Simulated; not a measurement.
Reaction (ligand exchange at the Si–Se bond): `B[Se][SiH2]C` + `[NH2][ZnH]` → `C[SiH2][NH][ZnH]` + `B[SeH]`

Gas-phase electronic energies from the program, PBE0-D4/def2-TZVP geometries. CCSD(T)/CBS is the MP2 limit (def2-TZVPP, def2-QZVPP) plus CCSD(T) − MP2 in def2-TZVPP, frozen cores. Functionals use def2-TZVPP. For Se outer-core shells are correlated without core-valence functions, which leaves a few kJ/mol of doubt a bond. Scalar relativity is left out up to krypton. Each species was taken in one conformer, which may not be the lowest.

```json
{"level": "r2SCAN-D4", "ΔE (kJ/mol)": "-6.1"}
{"level": "ωB97M-V", "ΔE (kJ/mol)": "-7.6"}
{"level": "PBE", "ΔE (kJ/mol)": "1.8"}
{"level": "PBE0", "ΔE (kJ/mol)": "-1.1"}
```

Task: What does CCSD(T)/CBS give? (Estimate.)

Result: the program gave: -5.2 kJ/mol. The listed levels differ from it by -0.9, -2.4, 7.0, 4.1 kJ/mol.

Largest T1 diagnostic among the species: 0.016.

In def2-TZVPP, CCSD(T) changes the Hartree–Fock value by +7.0 kJ/mol (the triples alone add +1.6 kJ/mol) and MP2 by +11.7 kJ/mol.

Wall-clock times of runs on species here (5 to 11 atoms): PBE0-D4/def2-TZVPP single point (4 runs), 1.2 to 3.5 s each on 2 to 4 threads; CCSD(T)/def2-QZVPP single point, 3.2 min on 2 threads. They ran on Arm Neoverse V2 or Intel Xeon Platinum 8488C (where recorded). Some hosts were shared with other jobs. The program was a development build.
